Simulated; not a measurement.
Correlation energies from several functionals, in hartree. Species: Te4+ [Kr] 4d10 5s2; Fr4+ [Hg] 6p3; He [He]; Rb4+ [Ar] 3d10 4s2 4p3; Mo9+ [Ar] 3d10 4s2 4p3. Method: non-relativistic Kohn-Sham, PBE, spin-polarised, spherical densities, point nucleus; computed with a radial shooting solver on a logarithmic mesh with Libxc functionals. Every spin shell is full or empty, so the densities are truly spherical. Functionals are evaluated on that one density, not self-consistently.

PW92: Te4+ -4.7786; Fr4+ -8.8839; He -0.11173; Rb4+ -3.1305; Mo9+ -3.3224
VWN5: Te4+ -4.7995; Fr4+ -8.9199; He -0.11212; Rb4+ -3.1455; Mo9+ -3.3377
PZ: Te4+ -4.7778; Fr4+ -8.8909; He -0.11155; Rb4+ -3.1246; Mo9+ -3.3175
PBE: Te4+ -2.6454; Fr4+ -5.2247; He -0.041064; Rb4+ -1.6466; Mo9+ -1.7127
PW91: Te4+ -2.8647; Fr4+ -5.6107; He -0.044958; Rb4+ -1.7962; Mo9+ -1.8806
AM05: Te4+ -4.4560; Fr4+ -8.3879; He -0.097180; Rb4+ -2.8971; Mo9+ -3.0799
TPSS: Te4+ -2.6481; Fr4+ -5.2202; He -0.042310; Rb4+ -1.6499; Mo9+ -1.7161
revTPSS: Te4+ -2.6768; Fr4+ -5.2604; He -0.045420; Rb4+ -1.6721; Mo9+ -1.7360
r2SCAN: Te4+ -2.6552; Fr4+ -5.2707; He -0.037704; Rb4+ -1.6646; Mo9+ -1.7336
B95: Te4+ -3.2656; Fr4+ -6.5364; He -0.041619; Rb4+ -2.0137; Mo9+ -2.1575
Tao-Mo: Te4+ -2.5598; Fr4+ -5.1125; He -0.028575; Rb4+ -1.5760; Mo9+ -1.6439

Run times: 5 timed runs behind this took 0.09 to 0.35 s of wall time each (median 0.2 s), on one thread (processor not recorded).
